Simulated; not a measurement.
Reactions of `FC(F)=C(F)C(F)(F)F`.

Program: an electronic-structure code. Geometries: PBE0-D4/def2-TZVP. ΔE: electronic, gas phase. CCSD(T)/CBS adds triple-zeta CCSD(T) − MP2 to the extrapolated MP2 energy (def2 sets, frozen cores). This one scheme is used for every species. DFT in def2-TZVPP. def2 core potentials past Kr. For Br, I outer-core shells are correlated without core-valence functions, which leaves a few kJ/mol of doubt a bond. Scalar relativity is left out up to krypton.

| reaction | CCSD/CBS(def2) (kcal/mol) | LDA (SPW92) (kcal/mol) | r2SCAN-D4 (kcal/mol) |
| --- | --- | --- | --- |
| `FC(F)=C(F)C(F)(F)F` + trifluoromethane → `F/C(=C(\F)C(F)(F)F)C(F)(F)F` + H–F | -4.3 | -2.8 | -2.2 |
| `FC(F)=C(F)C(F)(F)F` + `FC(F)Br` → `FC(F)(F)C(F)(F)Br` + `FC=C(F)F` | 0.4 | 1.9 | 1.6 |
| `FC(F)=C(F)C(F)(F)F` + HI → `FC(F)=C(F)I` + trifluoromethane | 3.2 | 6.5 | 5.1 |
| `FC(F)=C(F)C(F)(F)F` + CH₃SH → `CSC(F)(F)F` + `FC=C(F)F` | -0.1 | 0.7 | 0.1 |

Problem. Give the CCSD(T)/CBS values in the same order. (Estimate.)

Solution. The calculation gave: -5.2, 0.4, 2.7, -0.4 kcal/mol.

Largest T1 diagnostic: 0.013, for `F/C(=C(\F)C(F)(F)F)C(F)(F)F`.

Wall-clock times of runs on species here: PBE0-D4/def2-TZVP vibrational analysis (11 runs), 1.2 s to 2.4 min each. They ran on 2 to 4 threads of various AMD EPYC, Arm Neoverse and Intel Xeon processors (where recorded), plus one NVIDIA H100 GPU for 3 of the runs. Some shared hosts and GPUs; development build.
